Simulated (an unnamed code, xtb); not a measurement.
One start, two levels: boroxine (intended: SMILES B1OBOBO1), bond B1-H7 stretched by 1.4 A.

```xyz
9

B     -0.8927    -0.0804     0.8060
O      0.2413    -0.8167     0.9668
B      1.2454    -0.7320     0.0536
O      1.1265     0.1132    -1.0052
B     -0.0028     0.8537    -1.1670
O     -1.0158     0.7508    -0.2638
H     -2.7979    -0.2640     2.5209
H      2.2062    -1.3899     0.1759
H     -0.1103     1.5652    -2.0875
```
Charge 0, spin multiplicity 1.

With GFN2-xTB as run in xtb the first stationary point (minimum) lies 91.7 kcal/mol below the start; the intended bonds are there; point group D3h.

What does PBE0/def2-TZVP, restricted (unnamed code) give from the same start?

The same connectivity: the first stationary point (minimum) lies 105.8 kcal/mol below the start; the intended bonds are there; point group D3h.
Bonds (Å): B1–O2 1.372, B1–O6 1.372, B1–H7 1.190, O2–B3 1.372, B3–O4 1.372, B3–H8 1.190, O4–B5 1.372, B5–O6 1.372, B5–H9 1.190; angles (°): O2–B1–O6 119.7, O2–B1–H7 120.2, O6–B1–H7 120.2, B1–O2–B3 120.3, O2–B3–O4 119.7, O2–B3–H8 120.2, O4–B3–H8 120.2, B3–O4–B5 120.3, O4–B5–O6 119.7, O4–B5–H9 120.2, O6–B5–H9 120.2, B1–O6–B5 120.3.  Bonds are judged by distance (1.2 times the sum of covalent radii, 1.32 for bridging hydrogen, 1.5 where pieces are held stiffly; atoms across a flat four-ring of two O, N, S or halogen bridges, and doubly bridged s-block atoms, are not joined).
